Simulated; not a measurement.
Gas-phase electronic energies from the program, PBE0-D4/def2-TZVP geometries. CCSD(T)/CBS adds triple-zeta CCSD(T) − MP2 to the extrapolated MP2 energy (def2 sets, frozen cores). This one scheme is used for every species. DFT in def2-TZVPP. For Ge outer-core shells are correlated without core-valence functions, which leaves a few kJ/mol of doubt a bond. Scalar relativity is left out up to krypton. One conformer a species, not always the lowest.

`F[SiH](Cl)[GeH2][Cl]` + `OC(F)(F)F` → `FC(F)(F)[O][GeH2][Cl]` + `F[SiH2]Cl`  (cleavage of the Ge–Si bond)

| level | ΔE (kcal/mol) | difference from CCSD(T)/CBS |
| --- | --- | --- |
| r2SCAN-D4 | -6.9 | 0.8 |
| PBE0-D4 | -4.3 | 3.4 |
| ωB97X-V | -8.5 | -0.8 |
| ωB97M-V | -8.2 | -0.5 |
| r2SCAN | -6.9 | 0.8 |
| SCS-MP2/def2-TZVPP | -10.8 | -3.1 |
| CCSD/def2-TZVPP | -9.1 | -1.4 |
| CCSD(T)/def2-TZVPP | -8.9 | -1.2 |
| HF/def2-QZVPP | -12.8 | -5.1 |
| SCS-MP2/def2-QZVPP | -10.4 | -2.7 |
| CCSD(T)/CBS | -7.7 | 0 |

Largest T1 diagnostic among the species: 0.011.

From PBE to PBE0 (25 % exact exchange), in def2-TZVPP and without D4, ΔE moves by −0.9 kcal/mol. In def2-TZVPP, CCSD(T) changes the Hartree–Fock value by +3.5 kcal/mol (the triples alone add +0.2 kcal/mol) and MP2 changes it by +2.7 kcal/mol.

CCSD(T)/CBS has its own doubt, a few kJ/mol and more with outer-core shells, so smaller differences from it don't rank the levels.

Wall times of runs on species here (5 to 9 atoms): PBE0-D4/def2-TZVPP single point (4 runs), 1.6 to 7 s each on 2 to 4 threads, plus one NVIDIA H100 GPU for one of the runs; PBE0-D4/def2-TZVP vibrational analysis (3 runs), 21 s to 4.3 min each on 2 to 4 threads. The processor was AMD EPYC 7R13 (where recorded). Some hosts and some GPUs were shared with other jobs. The program was a development build.
